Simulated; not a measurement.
Input (PBE-QIDH/def2-TZVPD):

Input:
```yaml
crystal:
  periodic: [false, false, false]
  atoms:
    - {symbol: C, position_ang: [-2.37947966, 0.62039422, 0.47867800]}
    - {symbol: C, position_ang: [-1.04680415, 0.22331405, 0.04667437]}
    - {symbol: C, position_ang: [0.03519302, 0.37051156, 1.10161967]}
    - {symbol: C, position_ang: [1.42988444, -0.01733315, 0.65585634]}
    - {symbol: Cl, position_ang: [2.02579702, 1.04823905, -0.68027822]}
    - {symbol: Cl, position_ang: [-1.14802285, -1.60461947, -0.44972021]}
    - {symbol: H, position_ang: [-3.14188016, 0.85250001, -0.25027647]}
    - {symbol: H, position_ang: [-2.67357616, 0.50256658, 1.51299921]}
    - {symbol: H, position_ang: [-0.75439638, 0.68977148, -0.88969999]}
    - {symbol: H, position_ang: [-0.22742377, -0.24091218, 1.96995819]}
    - {symbol: H, position_ang: [0.03764626, 1.41441437, 1.42710545]}
    - {symbol: H, position_ang: [1.46240865, -1.03333443, 0.27408625]}
    - {symbol: H, position_ang: [2.14229847, 0.09214127, 1.46883021]}
basis:
  gaussian:
    orbitals: def2-TZVPD
hamiltonian:
  xc: {name: PBE-QIDH}
magnetization: {spin_polarized: true, initial_magnetization: 1}
correlation: {electrons: outside_noble_gas}
```

Output:

```
Functional definition: PBE-QIDH
integrals: 0.95 GiB planned
2014 factors; integrals over basis functions are off by at most 8.9e-4 eV
0.44 GiB of the device are held for the grids
1.84 GiB of device memory are held for the factors and their scratch space
mean field: 3.35 GiB planned
mean field evaluation 1: about -29276.0213 eV, gradient 2.4e1 eV
mean field evaluation 2: about -29276.0921 eV, gradient 2.4e1 eV
mean field evaluation 4: about -29279.2602 eV, gradient 3.5e0 eV
mean field evaluation 8: about -29279.3522 eV, gradient 2.0e-1 eV
mean field evaluation 16: about -29279.3529 eV, gradient 7.1e-4 eV
mean field -29279.35289635 eV, -1075.9963726826 hartree, gradient 6.8e-6 eV, S^2 0.763110; 0 other end points of the search recorded, 0 dependent functions left out
14 core orbitals not correlated
reference -29279.35291952 eV, -1075.9963735341 hartree; 19, 18 occupied and 270, 271 virtual orbitals, 2014 factors
second order -31.39230614 eV of doubles, -0.00000000 eV of singles
Total energy: -29289.81702157 eV, -1076.3809221915 hartree
```

It need not be the lowest isomer of its formula.
